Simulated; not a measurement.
A nudged elastic band was laid between two geometries of CH6BNO + ClH (12 atoms, charge 0, multiplicity 1).

All numbers below come from an electronic-structure code, RKS r2SCAN/def2-SVP.

```yaml
movable_images: 7
climbing_image: yes
spring: 5.0 eV/Å²
optimiser: quadratic models (default)
start_path: through a guess of the saddle point
force_threshold: 0.05 eV/Å
iteration_limit: 60
end_points: relaxed
```

Image 0:

```xyz
12
Properties=species:S:1:pos:R:3
B 0.052 -0.300 0.188
N -0.002 -0.109 1.613
H -0.872 -0.223 2.121
H 0.816 -0.320 2.177
O 1.304 -0.500 -0.323
H 1.310 -0.530 -1.286
C -1.258 -0.161 -0.677
H -2.110 -0.708 -0.241
H -1.549 0.905 -0.699
H -1.141 -0.494 -1.720
Cl -0.132 2.992 1.236
H -0.030 1.682 1.476
```

Image 8:

```xyz
12
Properties=species:S:1:pos:R:3
B 0.092 0.340 0.123
N -0.130 0.194 1.743
H -0.459 -0.745 1.985
H 0.776 0.350 2.193
O 1.144 -0.587 -0.091
H 1.361 -0.652 -1.027
C -1.303 0.112 -0.629
H -1.690 -0.914 -0.482
H -2.090 0.824 -0.327
H -1.172 0.247 -1.716
Cl 0.646 2.174 0.001
H -0.788 0.892 2.093
```

What changes between the two ends?

Bonds broken: Cl11–H12. Bonds formed: B1–Cl11, N2–H12. CH6BNO + ClH becomes CH7BClNO.

What energy profile does the band end with?

It converged. The highest image is number 4 of 0 to 8, 8.9 kcal/mol above the first end and 14.5 kcal/mol above the last; the last end lies 5.6 kcal/mol below the first. A vibrational analysis at the climbing image gives one clearly imaginary mode, 408i cm⁻¹: a first-order saddle point. The orbitals stay closed-shell, which can raise the energy where a bond breaks towards radicals; this wasn't checked here.

```csv
image,path coordinate (Å),energy (kcal/mol),Cl11–H12 (Å),B1–Cl11 (Å),N2–H12 (Å)
0,0.00,0.0,1.34,3.46,1.80
1,0.55,0.1,1.34,3.46,1.80
2,1.09,0.3,1.33,3.38,1.80
3,1.64,2.0,1.37,3.01,1.66
4,2.19,8.9,1.71,2.63,1.17
5,2.75,0.9,2.05,2.13,1.04
6,3.31,-4.5,2.53,1.93,1.02
7,3.88,-5.3,2.67,1.92,1.02
8,4.44,-5.6,2.84,1.92,1.02
```

What is the geometry of the highest image?


```xyz
12
Properties=species:S:1:pos:R:3:forces:R:3
B 0.013 -0.037 0.199 0.00 0.01 -0.01
N -0.056 0.166 1.721 0.01 0.01 0.00
H -0.935 -0.071 2.178 0.00 0.00 0.00
H 0.744 -0.218 2.227 0.00 0.00 0.00
O 1.238 -0.490 -0.174 0.00 -0.01 0.00
H 1.345 -0.537 -1.131 0.00 0.00 0.00
C -1.316 -0.098 -0.624 0.00 -0.01 0.00
H -1.748 -1.115 -0.567 0.00 0.00 0.00
H -2.064 0.617 -0.252 0.00 0.00 0.00
H -1.149 0.128 -1.689 0.00 0.00 0.00
Cl 0.254 2.569 0.411 0.00 0.00 0.00
H 0.062 1.321 1.566 0.00 -0.01 0.00
```

What are the harmonic wavenumbers there?

408i, 139, 162, 224, 299, 341, 378, 426, 531, 623, 777, 818, 906, 926, 956, 1035, 1239, 1314, 1410, 1438, 1444, 1456, 1520, 1799, 3019, 3120, 3158, 3508, 3619, 3874 cm⁻¹.

Time of the run: 2.8 min on 4 threads of Arm Neoverse V2, on a shared host, peak memory 0.18 GiB.
